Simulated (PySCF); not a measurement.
PySCF input file for Si(F)(Cl)(Br)(OH) (BrClFHOSi), SMILES [Si](Br)(F)(Cl)O, CAM-B3LYP/def2-TZVP. Geometry: B3LYP-D3(BJ)/def2-SVP. The values are those of a single conformer.

```python
import numpy as np
from pyscf import gto, scf, dft, lo
from pyscf.data import radii
from pyscf.prop.polarizability import rks as pol

mol = gto.M(
    atom='''
    O    -1.63387157   -1.17536601   -0.48900235
    Si   -0.26736239   -0.60659032    0.20509023
    F    -0.31719739   -0.79426824    1.80488534
    Cl    1.29604983   -1.69264704   -0.51641626
    Br    0.00211824    1.55613726   -0.17167154
    H    -2.43816304   -0.64619776   -0.41563218
    ''',
    basis='def2-TZVP',
    charge=0,
    spin=0,
    max_memory=1600,
    verbose=4,
)
mf = dft.RKS(mol, xc='cam-b3lyp').density_fit(auxbasis='def2-universal-jkfit')
mf.grids.level = 3
mf.conv_tol = 1e-10
mf.max_cycle = 100
mf.kernel()
mf.analyze()

dm = mf.make_rdm1()
dma, dmb = (dm[0], dm[1]) if dm.ndim == 3 else (dm / 2, dm / 2)
S, Zs, sl = mol.intor('int1e_ovlp'), mol.atom_charges(), mol.aoslice_by_atom()[:, 2:]
def atom_sum(d, blocks=sl):
    return np.array([d[p0:p1].sum() for p0, p1 in blocks])
pop = {'Mulliken': (atom_sum(np.diag(dma @ S)), atom_sum(np.diag(dmb @ S)))}
for name, c in (('lowdin', lo.orth_ao(mol, 'lowdin', pre_orth_ao=None)), ('meta_lowdin', lo.orth_ao(mol, 'meta_lowdin'))):
    c = S @ c
    pop[name] = (atom_sum(np.diag(c.T @ dma @ c)), atom_sum(np.diag(c.T @ dmb @ c)))
orbo = mf.mo_coeff[:, mf.mo_occ > 0]
c = S @ lo.vec_lowdin(lo.iao.iao(mol, orbo), S)
ref = lo.iao.reference_mol(mol).aoslice_by_atom()[:, 2:]
pop['IAO'] = (atom_sum(np.diag(c.T @ dma @ c), ref), atom_sum(np.diag(c.T @ dmb @ c), ref))
for name, (a, b) in pop.items():
    print(name, 'charges', (Zs - a - b).round(4), 'spin', (a - b).round(4))
PS, RS = (dma + dmb) @ S, (dma - dmb) @ S
mayer = np.array([[(PS[a:b, c:d] * PS[c:d, a:b].T + RS[a:b, c:d] * RS[c:d, a:b].T).sum() for c, d in sl] for a, b in sl])
c = S @ lo.orth_ao(mol, 'lowdin', pre_orth_ao=None)
wa, wb = c.T @ dma @ c, c.T @ dmb @ c
wiberg = np.array([[2 * (wa[a:b, e:f]**2 + wb[a:b, e:f]**2).sum() for e, f in sl] for a, b in sl])
for i in range(mol.natm):
    for j in range(i):
        if max(mayer[i, j], wiberg[i, j]) > 0.1:
            print(f'bond order {mol.atom_symbol(j)}{j + 1}-{mol.atom_symbol(i)}{i + 1}: Mayer {mayer[i, j]:.3f}, Wiberg (Lowdin) {wiberg[i, j]:.3f}')
# multipoles about the centre of nuclear charge
Zn = np.array([gto.charge(mol.atom_pure_symbol(i)) for i in range(mol.natm)])
O = Zn @ mol.atom_coords() / Zn.sum()
R = mol.atom_coords() - O
with mol.with_common_orig(O):
    r, rr = mol.intor('int1e_r'), mol.intor('int1e_rr').reshape(3, 3, mol.nao, mol.nao)
dip = (Zs @ R - np.einsum('xij,ij->x', r, dma + dmb)) * 2.541746473
q2 = np.einsum('a,ax,ay->xy', Zs, R, R) - np.einsum('xyij,ij->xy', rr, dma + dmb)
quad = (1.5 * q2 - 0.5 * np.trace(q2) * np.eye(3)) * 1.3450342
print('dipole / D', dip.round(4), 'traceless quadrupole (Buckingham) / D A', quad.round(4))
# charges fitted to the electrostatic potential on shells of 1.4 to 2.0 van der Waals radii
rv = radii.VDW[Zn]
leb = dft.LebedevGrid.MakeAngularGrid(50)[:, :3]
pts = np.vstack([p for s in (1.4, 1.6, 1.8, 2.0) for i in range(mol.natm) for p in [mol.atom_coord(i) + s * rv[i] * leb]
                 for p in [p[(np.linalg.norm(p[:, None] - mol.atom_coords(), axis=2) >= s * rv - 1e-6).all(1)]]])
A = 1 / np.linalg.norm(pts[:, None] - mol.atom_coords(), axis=2)
V = A @ Zs - np.hstack([np.einsum('gij,ij->g', mol.intor('int1e_grids', grids=p), dma + dmb) for p in np.array_split(pts, 40)])
n = mol.natm
esp = np.linalg.solve(np.block([[A.T @ A, np.ones((n, 1))], [np.ones((1, n)), np.zeros((1, 1))]]), np.r_[A.T @ V, mol.charge])[:n]
print('ESP charges', esp.round(4))
p = pol.Polarizability(mf)
p.max_cycle_cphf = 60
try:
    alpha = p.polarizability()
except RuntimeError as err:
    print('polarisability failed:', err)
```

It prints:

```
PySCF version 2.14.0

[INPUT] verbose = 4
[INPUT] num. atoms = 6
[INPUT] num. electrons = 84
[INPUT] charge = 0
[INPUT] spin (= nelec alpha-beta = 2S) = 0
[INPUT] symmetry False subgroup None
[INPUT] Mole.unit = angstrom
[INPUT] Symbol           X                Y                Z      unit          X                Y                Z       unit  Magmom
[INPUT]  1 O     -1.633871570000  -1.175366010000  -0.489002350000 AA   -3.087569790013  -2.221119855023  -0.924080515769 Bohr   0.0
[INPUT]  2 Si    -0.267362390000  -0.606590320000   0.205090230000 AA   -0.505241693109  -1.146289574612   0.387564365524 Bohr   0.0
[INPUT]  3 F     -0.317197390000  -0.794268240000   1.804885340000 AA   -0.599416194527  -1.500949443040   3.410738978842 Bohr   0.0
[INPUT]  4 Cl     1.296049830000  -1.692647040000  -0.516416260000 AA    2.449179222489  -3.198639331156  -0.975885297672 Bohr   0.0
[INPUT]  5 Br     0.002118240000   1.556137260000  -0.171671540000 AA    0.004002893466   2.940673233631  -0.324412193982 Bohr   0.0
[INPUT]  6 H     -2.438163040000  -0.646197760000  -0.415632180000 AA   -4.607460392637  -1.221136788707  -0.785430988756 Bohr   0.0

nuclear repulsion = 529.520582211804
number of shells = 68
number of NR pGTOs = 329
number of NR cGTOs = 190
basis = def2-TZVP
ecp = {}


[settings echo left out]
init E= -3499.34713598432
  HOMO = -0.371254702177526  LUMO = -0.0394242085319121  gap/eV = 9.02957
cycle= 1 E= -3499.80313085668  delta_E= -0.456  |g|= 0.944  |ddm|= 2.27
  HOMO = -0.331779494679198  LUMO = -0.00397997320056212  gap/eV = 8.91988
cycle= 2 E= -3499.7142459415  delta_E= 0.0889  |g|= 1.23  |ddm|= 1.04
  HOMO = -0.377701839807353  LUMO = 0.0181639087469276  gap/eV = 10.77206
cycle= 3 E= -3499.95148155296  delta_E= -0.237  |g|= 0.0772  |ddm|= 0.577
  HOMO = -0.382803451323188  LUMO = 0.0239928320310684  gap/eV = 11.06949
cycle= 4 E= -3499.95231353542  delta_E= -0.000832  |g|= 0.0262  |ddm|= 0.0608
[...]
MO #117 energy= 1.91558277549864   occ= 0
MO #118 energy= 1.94027332547506   occ= 0
MO #119 energy= 1.94801871146856   occ= 0
MO #120 energy= 1.98654676257962   occ= 0
MO #121 energy= 2.00534532013154   occ= 0
MO #122 energy= 2.02258643781854   occ= 0
MO #123 energy= 2.12747101477647   occ= 0
MO #124 energy= 2.13668497029898   occ= 0
MO #125 energy= 2.14536604933534   occ= 0
MO #126 energy= 2.19310808249275   occ= 0
MO #127 energy= 2.21609026386122   occ= 0
MO #128 energy= 2.22859182671852   occ= 0
MO #129 energy= 2.26874666725682   occ= 0
MO #130 energy= 2.28344096605611   occ= 0
MO #131 energy= 2.285888848089     occ= 0
MO #132 energy= 2.30170992953112   occ= 0
MO #133 energy= 2.33164371175389   occ= 0
MO #134 energy= 2.38447782393185   occ= 0
MO #135 energy= 2.49567934973351   occ= 0
MO #136 energy= 2.55998442968757   occ= 0
MO #137 energy= 2.58447236332029   occ= 0
MO #138 energy= 2.60661197752791   occ= 0
MO #139 energy= 2.63940511169371   occ= 0
MO #140 energy= 2.65234747376581   occ= 0
MO #141 energy= 2.76349299925086   occ= 0
MO #142 energy= 2.81031855583847   occ= 0
MO #143 energy= 2.86992502849543   occ= 0
MO #144 energy= 2.98512917369234   occ= 0
MO #145 energy= 3.36486946059245   occ= 0
MO #146 energy= 3.3707716008442    occ= 0
MO #147 energy= 3.40408832150957   occ= 0
MO #148 energy= 3.73496190044642   occ= 0
MO #149 energy= 3.85018579371174   occ= 0
MO #150 energy= 4.02640775606945   occ= 0
MO #151 energy= 4.04981120399256   occ= 0
MO #152 energy= 4.06846826303654   occ= 0
MO #153 energy= 4.13039716788404   occ= 0
MO #154 energy= 4.16166777195925   occ= 0
MO #155 energy= 4.23247052180466   occ= 0
MO #156 energy= 5.17869386884803   occ= 0
MO #157 energy= 5.18676305075429   occ= 0
MO #158 energy= 5.23607845977506   occ= 0
MO #159 energy= 5.25077658215939   occ= 0
MO #160 energy= 5.44847691826922   occ= 0
MO #161 energy= 5.48358337685739   occ= 0
MO #162 energy= 6.20161488313359   occ= 0
MO #163 energy= 6.26270239428855   occ= 0
MO #164 energy= 6.29174694347546   occ= 0
MO #165 energy= 6.42393393087239   occ= 0
MO #166 energy= 6.5169706169139    occ= 0
MO #167 energy= 6.57088309481714   occ= 0
MO #168 energy= 6.61165585224766   occ= 0
MO #169 energy= 6.84604075330455   occ= 0
MO #170 energy= 6.91953251681257   occ= 0
MO #171 energy= 6.92375017249279   occ= 0
MO #172 energy= 6.93712741749007   occ= 0
MO #173 energy= 6.95339523411773   occ= 0
MO #174 energy= 6.98433465046544   occ= 0
MO #175 energy= 7.00650253976849   occ= 0
MO #176 energy= 7.05727527682669   occ= 0
MO #177 energy= 7.26790344784114   occ= 0
MO #178 energy= 7.50299652710412   occ= 0
MO #179 energy= 8.37817567040009   occ= 0
MO #180 energy= 8.38466466918635   occ= 0
MO #181 energy= 8.62568103788507   occ= 0
MO #182 energy= 8.63977111092978   occ= 0
MO #183 energy= 8.79733228657414   occ= 0
MO #184 energy= 10.7758575777197   occ= 0
MO #185 energy= 10.780701367097    occ= 0
MO #186 energy= 10.8961422363671   occ= 0
MO #187 energy= 11.5403688806425   occ= 0
MO #188 energy= 24.9402113028749   occ= 0
MO #189 energy= 43.4586472873644   occ= 0
MO #190 energy= 56.8929755949273   occ= 0
 ** Mulliken pop on meta-lowdin orthogonal AOs  **
 ** Mulliken pop  **
pop of  0 O 1s            1.99995
pop of  0 O 2s            1.62459
pop of  0 O 3s            0.00291
pop of  0 O 4s            0.00116
pop of  0 O 5s            0.00012
pop of  0 O 2px           1.46557
pop of  0 O 2py           1.76423
pop of  0 O 2pz           1.84361
pop of  0 O 3px           0.00442
pop of  0 O 3py           0.00387
pop of  0 O 3pz           0.00403
pop of  0 O 4px           0.00121
pop of  0 O 4py           0.00068
pop of  0 O 4pz           0.00065
pop of  0 O 3dxy          0.00441
pop of  0 O 3dyz          0.00304
pop of  0 O 3dz^2         0.00271
pop of  0 O 3dxz          0.00202
pop of  0 O 3dx2-y2       0.00184
pop of  0 O 4dxy          0.00036
pop of  0 O 4dyz          0.00036
pop of  0 O 4dz^2         0.00033
pop of  0 O 4dxz          0.00032
pop of  0 O 4dx2-y2       0.00030
pop of  0 O 4f-3          0.00047
pop of  0 O 4f-2          0.00008
pop of  0 O 4f-1          0.00010
pop of  0 O 4f+0          0.00017
pop of  0 O 4f+1          0.00029
pop of  0 O 4f+2          0.00015
pop of  0 O 4f+3          0.00010
pop of  1 Si 1s           1.99999
pop of  1 Si 2s           1.99965
pop of  1 Si 3s           0.80504
pop of  1 Si 4s           0.01214
pop of  1 Si 5s           0.00054
pop of  1 Si 2px          1.99987
pop of  1 Si 2py          1.99986
pop of  1 Si 2pz          1.99987
pop of  1 Si 3px          0.56226
pop of  1 Si 3py          0.60232
pop of  1 Si 3pz          0.49873
pop of  1 Si 4px          0.01294
pop of  1 Si 4py          0.01818
pop of  1 Si 4pz          0.01386
pop of  1 Si 5px          0.00219
pop of  1 Si 5py          0.00067
pop of  1 Si 5pz          0.00290
pop of  1 Si 6px          0.00018
pop of  1 Si 6py          0.00005
pop of  1 Si 6pz          0.00023
pop of  1 Si 3dxy         0.01606
pop of  1 Si 3dyz         0.01585
pop of  1 Si 3dz^2        0.01544
pop of  1 Si 3dxz         0.01841
pop of  1 Si 3dx2-y2      0.01668
pop of  1 Si 4dxy         0.00352
pop of  1 Si 4dyz         0.00299
pop of  1 Si 4dz^2        0.00595
pop of  1 Si 4dxz         0.00377
pop of  1 Si 4dx2-y2      0.00390
pop of  1 Si 4f-3         0.00173
pop of  1 Si 4f-2         0.00027
pop of  1 Si 4f-1         0.00167
pop of  1 Si 4f+0         0.00174
pop of  1 Si 4f+1         0.00257
pop of  1 Si 4f+2         0.00070
pop of  1 Si 4f+3         0.00175
pop of  2 F 1s            1.99996
pop of  2 F 2s            1.84421
pop of  2 F 3s            0.00319
pop of  2 F 4s            0.00053
pop of  2 F 5s            0.00008
pop of  2 F 2px           1.92088
pop of  2 F 2py           1.92134
pop of  2 F 2pz           1.78276
pop of  2 F 3px           0.00238
pop of  2 F 3py           0.00241
pop of  2 F 3pz           0.00044
pop of  2 F 4px           0.00017
pop of  2 F 4py           0.00019
pop of  2 F 4pz           0.00153
pop of  2 F 3dxy          0.00007
pop of  2 F 3dyz          0.00223
pop of  2 F 3dz^2         0.00503
pop of  2 F 3dxz          0.00210
pop of  2 F 3dx2-y2       0.00007
pop of  2 F 4dxy          0.00002
pop of  2 F 4dyz          0.00037
pop of  2 F 4dz^2         0.00091
pop of  2 F 4dxz          0.00035
pop of  2 F 4dx2-y2       0.00002
pop of  2 F 4f-3          0.00000
pop of  2 F 4f-2          0.00000
pop of  2 F 4f-1          0.00008
pop of  2 F 4f+0          0.00018
pop of  2 F 4f+1          0.00007
pop of  2 F 4f+2          0.00001
pop of  2 F 4f+3          0.00000
pop of  3 Cl 1s           1.99999
pop of  3 Cl 2s           1.99969
pop of  3 Cl 3s           1.84798
pop of  3 Cl 4s           0.00172
pop of  3 Cl 5s           0.00020
pop of  3 Cl 2px          1.99990
pop of  3 Cl 2py          1.99991
pop of  3 Cl 2pz          1.99991
pop of  3 Cl 3px          1.69518
pop of  3 Cl 3py          1.80360
pop of  3 Cl 3pz          1.86930
pop of  3 Cl 4px          0.00232
pop of  3 Cl 4py          0.00201
pop of  3 Cl 4pz          0.00139
pop of  3 Cl 5px          0.00046
pop of  3 Cl 5py          0.00027
pop of  3 Cl 5pz          0.00017
pop of  3 Cl 6px          0.00016
pop of  3 Cl 6py          0.00014
pop of  3 Cl 6pz          0.00011
pop of  3 Cl 3dxy         0.00898
pop of  3 Cl 3dyz         0.00300
pop of  3 Cl 3dz^2        0.00313
pop of  3 Cl 3dxz         0.00546
pop of  3 Cl 3dx2-y2      0.00460
pop of  3 Cl 4dxy         0.00045
pop of  3 Cl 4dyz         0.00021
pop of  3 Cl 4dz^2        0.00029
pop of  3 Cl 4dxz         0.00035
pop of  3 Cl 4dx2-y2      0.00046
pop of  3 Cl 4f-3         0.00060
pop of  3 Cl 4f-2         0.00052
pop of  3 Cl 4f-1         0.00013
pop of  3 Cl 4f+0         0.00028
pop of  3 Cl 4f+1         0.00026
pop of  3 Cl 4f+2         0.00019
pop of  3 Cl 4f+3         0.00035
pop of  4 Br 1s           1.99997
pop of  4 Br 2s           1.99928
pop of  4 Br 3s           1.99846
pop of  4 Br 4s           1.90346
pop of  4 Br 5s           0.00198
pop of  4 Br 6s           0.00181
pop of  4 Br 2px          1.99998
pop of  4 Br 2py          1.99998
pop of  4 Br 2pz          1.99998
pop of  4 Br 3px          1.99977
pop of  4 Br 3py          1.99967
pop of  4 Br 3pz          1.99977
pop of  4 Br 4px          1.91780
pop of  4 Br 4py          1.47891
pop of  4 Br 4pz          1.91291
pop of  4 Br 5px          0.00132
pop of  4 Br 5py          0.00316
pop of  4 Br 5pz          0.00098
pop of  4 Br 6px          0.00021
pop of  4 Br 6py          0.00090
pop of  4 Br 6pz          0.00024
pop of  4 Br 3dxy         1.99991
pop of  4 Br 3dyz         1.99991
pop of  4 Br 3dz^2        1.99992
pop of  4 Br 3dxz         1.99993
pop of  4 Br 3dx2-y2      1.99990
pop of  4 Br 4dxy         0.00397
pop of  4 Br 4dyz         0.00417
pop of  4 Br 4dz^2        0.00330
pop of  4 Br 4dxz         0.00042
pop of  4 Br 4dx2-y2      0.00915
pop of  4 Br 5dxy         0.00067
pop of  4 Br 5dyz         0.00048
pop of  4 Br 5dz^2        0.00022
pop of  4 Br 5dxz         0.00013
pop of  4 Br 5dx2-y2      0.00034
pop of  4 Br 6dxy         0.00003
pop of  4 Br 6dyz         0.00003
pop of  4 Br 6dz^2        0.00003
pop of  4 Br 6dxz         0.00001
pop of  4 Br 6dx2-y2      0.00008
pop of  4 Br 4f-3         0.00094
pop of  4 Br 4f-2         0.00009
pop of  4 Br 4f-1         0.00061
pop of  4 Br 4f+0         0.00027
pop of  4 Br 4f+1         0.00004
pop of  4 Br 4f+2         0.00042
pop of  4 Br 4f+3         0.00053
pop of  5 H 1s            0.61367
pop of  5 H 2s            0.00700
pop of  5 H 3s            0.00604
pop of  5 H 2px           0.00083
pop of  5 H 2py           0.00119
pop of  5 H 2pz           0.00141
 [note: PySCF takes these on meta-Lowdin orbitals]
 ** Mulliken atomic charges  **
charge of    0O =     -0.73403
charge of    1Si =      1.35552
charge of    2F =     -0.49158
charge of    3Cl =     -0.25369
charge of    4Br =     -0.24609
charge of    5H =      0.36986
Dipole moment(X, Y, Z, Debye): -1.48650,  0.79494, -0.54485
Mulliken charges [-0.4818  0.7659 -0.2846 -0.1716 -0.166   0.338 ] spin [0. 0. 0. 0. 0. 0.]
lowdin charges [-0.0871 -0.6351  0.0182  0.2923  0.2181  0.1936] spin [0. 0. 0. 0. 0. 0.]
meta_lowdin charges [-0.734   1.3555 -0.4916 -0.2537 -0.2461  0.3699] spin [0. 0. 0. 0. 0. 0.]
IAO charges [-0.7855  1.4552 -0.5272 -0.2824 -0.2475  0.3874] spin [0. 0. 0. 0. 0. 0.]
bond order O1-Si2: Mayer 1.260, Wiberg (Lowdin) 1.732
bond order Si2-F3: Mayer 1.130, Wiberg (Lowdin) 1.713
bond order Si2-Cl4: Mayer 1.247, Wiberg (Lowdin) 1.868
bond order Si2-Br5: Mayer 1.194, Wiberg (Lowdin) 1.763
bond order O1-H6: Mayer 0.864, Wiberg (Lowdin) 1.001
bond order Si2-H6: Mayer 0.032, Wiberg (Lowdin) 0.110
dipole / D [-1.4865  0.7949 -0.5448] traceless quadrupole (Buckingham) / D A [[ 8.1802 -1.5508  0.242 ]
 [-1.5508 -2.9639 -0.2292]
 [ 0.242  -0.2292 -5.2164]]
ESP charges [-0.4927  0.283  -0.1458 -0.0156 -0.0641  0.4352]
Isotropic polarizability 54.4274209069
Polarizability anisotropy 17.2242210725
```

Self-consistency was reached. The polarizabilities are in bohr³. The anisotropy that PySCF prints uses only the diagonal elements of the tensor, so it depends on the molecule's orientation; the off-diagonal elements are not zero here, and the rotationally invariant anisotropy is larger.

Cost: around 90 core-seconds (rough).
